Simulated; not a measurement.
Harmonic frequencies (cm⁻¹) at PBE0-D4/def2-TZVP from the program: 126, 201, 202, 339, 465, 566, 681, 910, 1025, 1047, 1105, 1192, 1324, 1367, 1443, 1623, 1728, 2540, 3023, 3611, 3755.

Each molecule was computed in one conformer, which needn't be the lowest.

Question: Which molecule is it?
A. `N=C=C[O][AlH2]`
B. `N/C=N/BF`
C. `B[O][AlH][BH2]`
D. `NC1(F)BN1`

Answer: B.

Wall times of runs on species here: PBE0-D4/def2-TZVP vibrational analysis (4 runs), 81 s to 2.6 min each. They ran on 2 threads of Arm Neoverse V1 or Arm Neoverse V2. Shared hosts; development build.
